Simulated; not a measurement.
An input meant for Cd2S2 (charge 0, singlet).

```yaml
crystal:
  periodic: [false, false, false]
  atoms:
    - {symbol: Cd, position_ang: [0.564962, 1.881585, -1.211527]}
    - {symbol: Cd, position_ang: [-0.566416, -1.881448, 1.211217]}
    - {symbol: S, position_ang: [0.152406, 0.589140, 0.986085]}
    - {symbol: S, position_ang: [-0.150952, -0.589277, -0.985764]}
basis:
  gaussian: {orbitals: def2-TZVP}
magnetization: {spin_polarized: true, initial_magnetization: 6}
hamiltonian: {xc: {name: r2SCANh}}
scf: {omitted_lower_state_checks: [starts]}
output: {forces: true}
```

```sh
$ dft run in.yaml --threads 2 --pin off --events-out ev --progress --plain --max-ram 4352MiB
```

Output, abridged:

```
Functional definition: r2SCANh
1260 factors; their error is unknown
mean field evaluation 1: about -30795.5451 eV, gradient 1.5e1 eV
mean field evaluation 2: about -30795.0428 eV, gradient 2.1e1 eV
mean field evaluation 4: about -30796.6359 eV, gradient 8.5e-1 eV
mean field evaluation 8: about -30796.6316 eV, gradient 1.8e-1 eV
mean field evaluation 16: about -30796.7070 eV, gradient 1.4e-4 eV
mean field -30796.70696557 eV, -1131.7581062270 hartree, gradient 2.2e-5 eV, S^2 12.016631; 0 other end points of the search recorded, 0 dependent functions left out
reference -30796.70698187 eV, -1131.7581068262 hartree; 39, 33 occupied and 115, 121 virtual orbitals, 1260 factors
Total energy: -30796.70698187 eV, -1131.7581068262 hartree
Atom 0 at     0.564962     1.881585    -1.211527 Å, force     0.198847     0.662900    -0.426616 eV/Å
Atom 1 at    -0.566416    -1.881448     1.211217 Å, force    -0.199417    -0.661730     0.426566 eV/Å
Atom 2 at     0.152406     0.589140     0.986085 Å, force     0.206395     0.800107     1.340382 eV/Å
Atom 3 at    -0.150952    -0.589277    -0.985764 Å, force    -0.205825    -0.801276    -1.340332 eV/Å
Dipole moment:    -0.000360     0.000165    -0.000068 e Å
Checks for a lower state left out: starts
```

In this input the spin is set far too high (6 unpaired electrons typed, 0 in the singlet as meant). The calculation finished and met its thresholds. The result belongs to that input, not to the species as meant.

In the def2 sets Cd takes a core potential; there is no spin–orbit coupling.

The calculation behind this (4 atoms in its input) took 20 s of wall time on 2 threads of Arm Neoverse V1. The host was shared, so the time is rough. The program was a development build.
